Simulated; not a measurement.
Reactions of C2H10Si3, SMILES `[SiH3]CC1[SiH2][SiH2]1`.

Isolated molecules relaxed with PBE0-D4/def2-TZVP; ΔE leaves out vibrations. CCSD(T)/CBS adds triple-zeta CCSD(T) − MP2 to the extrapolated MP2 energy (def2 sets, frozen cores). This one scheme is used for every species, atoms too. No spin–orbit coupling; open shells (•) take unrestricted orbitals. Spin–orbit coupling would lower the free atoms: a little for C, Si. Elements past krypton have def2 core potentials. Bonds to Sb are less sure, by a few kJ/mol each and by 10 to 20 or more in all where they break to atoms, as the def2 sets lack core-valence functions. One conformer a species, not always the lowest.

(1) Order these by ΔE at CCSD(T)/CBS, lowest first. (Estimate.)
A. `[SiH3]CC1[SiH2][SiH2]1` + `NCS` → `[SiH3]NCS` + `CC1[SiH2][SiH2]1`
B. `[SiH3]CC1[SiH2][SiH2]1` → 2 C• + 10 H• + 3 Si•
C. `[SiH3]CC1[SiH2][SiH2]1` + `[OH][AlH2]` → `[AlH2][O]C[SiH3]` + `C1[SiH2][SiH2]1`
D. `[SiH3]CC1[SiH2][SiH2]1` + H₂ → `C1[SiH2][SiH2]1` + `C[SiH3]`
E. `[SiH3]CC1[SiH2][SiH2]1` + `C=NCO` → `C=NCO[SiH3]` + `CC1[SiH2][SiH2]1`
F. `[SiH3]CC1[SiH2][SiH2]1` + `[CH3][AlH][Cl]` → `[SiH3][CH2][AlH][Cl]` + `CC1[SiH2][SiH2]1`
G. `[SiH3]CC1[SiH2][SiH2]1` + `[CH3][SbH][SH]` → `[CH3][Sb]([SiH3])[SH]` + `CC1[SiH2][SiH2]1`

Largest T1 diagnostic: 0.013, for `[AlH2][O]C[SiH3]`.

Answers

(1) E (-0.98 eV), D (-0.78 eV), A (-0.57 eV), G (-0.45 eV), F (-0.16 eV), C (+0.66 eV), B (+51.42 eV).

Wall-clock times of runs on species here (2 to 15 atoms): PBE0-D4/def2-TZVP relaxation (15 runs), 0.15 s to 1.9 min each on 2 to 4 threads, plus one NVIDIA H100 GPU for one of the runs; PBE0-D4/def2-TZVP vibrational analysis (10 runs), 0.15 s to 5.2 min each on 2 to 4 threads. They ran on various AMD EPYC, Arm Neoverse and Intel Xeon processors (where recorded). Some hosts and some GPUs were shared, and the program was a development build.
